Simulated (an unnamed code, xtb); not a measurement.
Two structures of CH5BeNaSn

Structure I is a singlet given by its coordinates and structure II is a singlet given by its coordinates. Both are isolated molecules in the gas phase, relaxed with B3LYP-D3(BJ)/def2-SVP.

I (Å):

```yaml
atoms:
  - { symbol: C, position_ang: [1.8888, 1.5178, 1.0491] }
  - { symbol: Be, position_ang: [0.7877, 2.1834, -0.0796] }
  - { symbol: Na, position_ang: [-0.0433, -0.3114, -1.3710] }
  - { symbol: Sn, position_ang: [-0.8515, 2.6680, -1.8333] }
  - { symbol: H, position_ang: [1.4242, 0.8155, 1.7664] }
  - { symbol: H, position_ang: [2.7425, 0.9902, 0.5839] }
  - { symbol: H, position_ang: [2.3355, 2.3225, 1.6661] }
  - { symbol: H, position_ang: [1.0425, 2.8113, -1.4105] }
  - { symbol: H, position_ang: [-0.6383, 2.5894, 0.0993] }
```

Close contacts (Å): C1–Be2 1.71, Be2–Na3 2.93, Be2–Sn4 2.45, Na3–Sn4 3.12, C1–H5 1.11, C1–H6 1.11, C1–H7 1.11, Be2–H8 1.49, Be2–H9 1.49, Sn4–H8 1.95, Sn4–H9 1.95.

II (Å):

```yaml
atoms:
  - { symbol: C, position_ang: [-0.5248, 1.7607, 1.4348] }
  - { symbol: Be, position_ang: [0.0320, 1.2446, -0.0738] }
  - { symbol: Na, position_ang: [-0.9641, 1.6705, -3.0778] }
  - { symbol: Sn, position_ang: [1.2966, 0.2089, -1.9256] }
  - { symbol: H, position_ang: [-1.5473, 1.3971, 1.6540] }
  - { symbol: H, position_ang: [-0.5585, 2.8642, 1.5177] }
  - { symbol: H, position_ang: [0.1199, 1.4029, 2.2608] }
  - { symbol: H, position_ang: [-0.1475, -0.4372, -2.8550] }
  - { symbol: H, position_ang: [1.3070, 1.6673, -3.0390] }
```

Close contacts (Å): C1–Be2 1.69, Be2–Na3 3.19, Be2–Sn4 2.47, Na3–Sn4 2.93, C1–H5 1.11, C1–H6 1.11, C1–H7 1.11, Na3–H8 2.27, Na3–H9 2.27, Sn4–H8 1.83, Sn4–H9 1.83.

Which of the two would you expect CCSD(T)/def2-TZVP electronic energies to favour?

Structure I; the calculation gives E(II) − E(I) = +0.296 eV.

The same difference at several levels:

| level | geometry | E(II) − E(I) (eV) | departure from the last row (eV) | job, with rough time for the two |
| --- | --- | --- | --- | --- |
| B3LYP-D3(BJ)/def2-SVP | B3LYP-D3(BJ)/def2-SVP | +0.462 | +0.166 | optimisation, 35 s |
| HF/def2-TZVP | B3LYP-D3(BJ)/def2-SVP | +0.162 | −0.134 | part of the CCSD(T) run |
| MP2/def2-TZVP | B3LYP-D3(BJ)/def2-SVP | +0.356 | +0.060 | part of the CCSD(T) run |
| CCSD(T)/def2-TZVP | B3LYP-D3(BJ)/def2-SVP | +0.296 |  | single point, 42 s |

The levels shown agree on the order. The largest departure from CCSD(T)/def2-TZVP is that of B3LYP-D3(BJ)/def2-SVP, 0.166 eV. A small imaginary or near-zero mode remains, so no thermal terms are given. Levels run at GFN2-xTB geometries aren't shown.

The correlated steps freeze 6 core orbitals; the filled d shell of Sn is correlated; the last core shell of Be and Na is correlated, in a basis made for valence electrons. Atoms past krypton carry core potentials in the def2 sets and no spin–orbit term is included. Programs: unnamed code; the last row on 2 threads of Intel(R) Xeon(R) 6975P-C (Granite Rapids) on a shared host.
